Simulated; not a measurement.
A set of 12 reactions (redistribution), with CCSD(T)/CBS values in kJ/mol:

```
                                                                                         reaction     ΔE
                  `CO[SiH](F)[O][GeH3]` + `CS[SiH](F)Cl` → `F[SiH](Cl)[S][GeH3]` + `CO[SiH](F)OC`   33.9
`[OH][Ga]([F])[Br]` + `C[O][Sc]([Cl])[O][SiH3]` → `C[O][Ga]([OH])[Br]` + `[F][Sc]([Cl])[O][SiH3]`  -13.7
                `[BH2][SnH]([Cl])[O]C` + `CS[Si](F)(F)F` → `C[O][SnH]([Cl])[S]C` + `B[Si](F)(F)F`   10.7
                      `N[SiH2][Se][SiH3]` + `CC[SiH](F)Br` → `N[SiH2][SiH](F)Br` + `CC[Se][SiH3]`  135.5
                                          `CC(Cl)BN` + `C[NH][GeH3]` → `CNBN` + `C[CH](Cl)[GeH3]`  -76.2
                          `F[SiH](F)[SiH](Cl)Cl` + `F[SiH3]` → `F[SiH](F)[SiH3]` + `F[SiH](Cl)Cl`  -24.0
               `COB(OC)OC` + `[OH][Zr]([OH])([OH])[SH]` → `COB(O)OC` + `C[O][Zr]([OH])([OH])[SH]`   -9.0
                          `[NH2][GaH][SiH2]O` + `[AlH2][O]CS` → `[NH2][GaH][AlH2]` + `O[SiH2]OCS`   27.1
                                `C[SiH2][SiH2][AlH2]` + `CBBOC` → `CB[SiH2][SiH2][AlH2]` + `CBOC`  -34.4
 `O[SiH2]/C=C\[SiH](O)F` + `C[SiH](O)O[SiH2]O` → `C[Si@H](O)O[Si@@H](O)F` + `O[SiH2]/C=C\[SiH2]O`   -6.6
                                            `B[SiH](B)O` + `CB(C)C=O` → `B[SiH](O)C=O` + `BB(C)C`    2.2
                    `N[SiH2][Se][SiH3]` + `C#[C][GaH][Cl]` → `[SiH3][Se][GaH][Cl]` + `C#C[SiH2]N`  -39.6
```

Program: an electronic-structure code. Geometries: PBE0-D4/def2-TZVP. ΔE: electronic, gas phase. CCSD(T)/CBS is the MP2 limit (def2-TZVPP, def2-QZVPP) plus CCSD(T) − MP2 in def2-TZVPP, frozen cores. This one scheme is used for every species. Double bonds are as drawn, so ΔE can hold a change between cis and trans. DFT in def2-TZVPP. B3LYP here is the variant with VWN-RPA as its local correlation; programs differ in this. def2 core potentials past Kr. For Br, Ga, Ge, Sc, Se, Sn, Zr outer-core shells are correlated without core-valence functions, which leaves a few kJ/mol of doubt a bond. Scalar relativity is left out up to krypton. One conformer a species, not always the lowest. Close contacts that the SMILES don't draw, and that count in the energies: S···Al 2.54 Å in `[AlH2][O]CS`.

(1) Give the mean, mean absolute and largest difference (level minus CCSD(T)/CBS, kJ/mol) for: r2SCAN-D4, PBE0-D4, B3LYP-D4, ωB97X-V, ωB97M-V, B2PLYP, r2SCAN, PBE0, B3LYP, MP2/def2-TZVPP, SCS-MP2/def2-TZVPP, HF/def2-QZVPP, HF/CBS(def2), MP2/CBS(def2). (Best estimate.)

The largest T1 diagnostic in the set is 0.017, for `[OH][Zr]([OH])([OH])[SH]` (customary mark 0.02).

CCSD(T)/CBS is a level of theory with its own doubt, and the functionals carry their triple-zeta basis error, so these figures describe this set and don't rank the functionals.

Results:

(1) The calculation gave: 
```tsv
level	mean	mean absolute	largest
r2SCAN-D4	-0.2	2.8	9.1
PBE0-D4	-1.2	2.8	-7.6
B3LYP-D4	-1.1	2.3	-7.5
ωB97X-V	0.3	2.0	-4.0
ωB97M-V	0.6	2.2	6.6
B2PLYP	0.1	2.0	6.8
r2SCAN	-0.3	3.0	9.3
PBE0	-1.1	3.0	-7.0
B3LYP	-0.8	3.2	11.1
MP2/def2-TZVPP	1.4	2.0	5.8
SCS-MP2/def2-TZVPP	1.7	2.3	6.0
HF/def2-QZVPP	1.9	6.0	20.6
HF/CBS(def2)	1.9	6.0	20.7
MP2/CBS(def2)	1.2	2.0	8.8
```

Wall times of runs on species here (5 to 16 atoms): PBE0-D4/def2-TZVPP single point (47 runs), 0.55 to 51 s each on 2 to 4 threads, plus one NVIDIA H100 GPU for 9 of the runs; B3LYP-D4/def2-TZVPP single point (47 runs), 0.85 to 33 s each on 2 to 4 threads, plus one NVIDIA H100 GPU for 9 of the runs; B97M-V/def2-TZVPP single point (33 runs), 2.5 to 30 s each on 2 to 4 threads, plus one NVIDIA H100 GPU for 4 of the runs; wB97M-V/def2-TZVPP single point (47 runs), 2.7 to 35 s each on 2 to 4 threads, plus one NVIDIA H100 GPU for 9 of the runs; PBE0-D4/def2-TZVP relaxation (47 runs), 2.8 s to 6.3 min each on 2 to 4 threads, plus one NVIDIA H100 GPU for 14 of the runs; PBE0-D4/def2-TZVP vibrational analysis (32 runs), 7.5 s to 9.2 min each on 2 to 4 threads, plus one NVIDIA H100 GPU for 7 of the runs. They ran on various AMD EPYC, Arm Neoverse and Intel Xeon processors (where recorded). Some hosts and some GPUs were shared, so the times are rough. The program was a development build.
